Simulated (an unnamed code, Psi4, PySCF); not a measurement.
System: C$_{2}$H$_{2}$Cl$_{2}$, charge 0, multiplicity 1. SMILES: Cl/C=C\Cl
Coordinates optimised at B3LYP-D3(BJ)/def2-TZVP (unnamed code):
```xyz
6

Cl     1.6740     0.3460    -0.0608
C      0.6009    -0.9985    -0.0230
C     -0.7203    -0.9160     0.0254
Cl    -1.6180     0.5515     0.0597
H      1.0911    -1.9607    -0.0419
H     -1.3262    -1.8099     0.0466
```

Wanted: vertical triplet-singlet gap, E(triplet) - E(singlet), in eV. Set-up: spin-orbit terms left out; open shells spin-unrestricted; no dispersion term unless named; 6-311+G** with 5d, 6d on Na to Ar in the unnamed code; 6-31G* and kin with 6d, 5d where marked; frozen cores in correlated levels; each state is the SCF solution reached for its charge and spin; non-relativistic. CBS marks a two-point X^-3 extrapolation of the correlation energy; Hartree-Fock from the larger set. [CCSD(T)-MP2]/basis is that difference in the basis named. First-principles rows: single points at B3LYP-D3(BJ) geometries (unnamed code). Levels can end on unlike triplets.

Coupled cluster (unnamed code) is a level with limits of its own, used here on species with T1 under 0.025 (0.045 for open shells) and stable references: RI-MP2/CBS(aug-cc-pV(T+d)Z,aug-cc-pV(Q+d)Z)+[CCSD(T)-MP2]/aug-cc-pV(T+d)Z.

Value to compare with, RI-MP2/CBS(aug-cc-pV(T+d)Z,aug-cc-pV(Q+d)Z)+[CCSD(T)-MP2]/aug-cc-pV(T+d)Z (unnamed code): 4.29 eV.

```json
[
 {"level": "HF/6-31G*", "program": "unnamed code", "vertical triplet-singlet gap, E(triplet) - E(singlet) (eV)": "3.35", "difference": "-0.94"},
 {"level": "HF/6-311+G**", "program": "unnamed code", "vertical triplet-singlet gap, E(triplet) - E(singlet) (eV)": "3.34", "difference": "-0.95"},
 {"level": "PBE/6-31G*", "program": "unnamed code", "vertical triplet-singlet gap, E(triplet) - E(singlet) (eV)": "4.14", "difference": "-0.15"},
 {"level": "PBE/6-311+G**", "program": "unnamed code", "vertical triplet-singlet gap, E(triplet) - E(singlet) (eV)": "4.08", "difference": "-0.21"},
 {"level": "B3LYP/STO-3G", "program": "unnamed code", "vertical triplet-singlet gap, E(triplet) - E(singlet) (eV)": "4.65", "difference": "0.36"},
 {"level": "B3LYP/3-21G", "program": "unnamed code", "vertical triplet-singlet gap, E(triplet) - E(singlet) (eV)": "4.28", "difference": "-0.01"},
 {"level": "B3LYP/6-31G*", "program": "unnamed code", "vertical triplet-singlet gap, E(triplet) - E(singlet) (eV)": "4.13", "difference": "-0.16"},
 {"level": "B3LYP/6-311+G**", "program": "unnamed code", "vertical triplet-singlet gap, E(triplet) - E(singlet) (eV)": "4.08", "difference": "-0.21"},
 {"level": "M06-2X/6-31G* (5d)", "program": "PySCF", "vertical triplet-singlet gap, E(triplet) - E(singlet) (eV)": "4.39", "difference": "0.10"},
 {"level": "wB97X-D/6-31G*", "program": "Psi4", "vertical triplet-singlet gap, E(triplet) - E(singlet) (eV)": "4.17", "difference": "-0.12"},
 {"level": "MP2/6-31G*", "program": "unnamed code", "vertical triplet-singlet gap, E(triplet) - E(singlet) (eV)": "4.54", "difference": "0.25"},
 {"level": "MP2/6-311+G**", "program": "unnamed code", "vertical triplet-singlet gap, E(triplet) - E(singlet) (eV)": "4.53", "difference": "0.24"},
 {"level": "wB97M-V/def2-TZVPD", "program": "unnamed code", "vertical triplet-singlet gap, E(triplet) - E(singlet) (eV)": "4.21", "difference": "-0.08"},
 {"level": "wB97X-V/def2-TZVPD", "program": "unnamed code", "vertical triplet-singlet gap, E(triplet) - E(singlet) (eV)": "4.15", "difference": "-0.14"}
]
```

4 of the 12 habitual levels lie above RI-MP2/CBS(aug-cc-pV(T+d)Z,aug-cc-pV(Q+d)Z)+[CCSD(T)-MP2]/aug-cc-pV(T+d)Z (unnamed code); their mean absolute difference is 0.31 eV, the median 0.21.

The levels are drawn from those run, B3LYP/6-31G* more often than the rest, none by its result; runs whose electronic state is in doubt are left out.
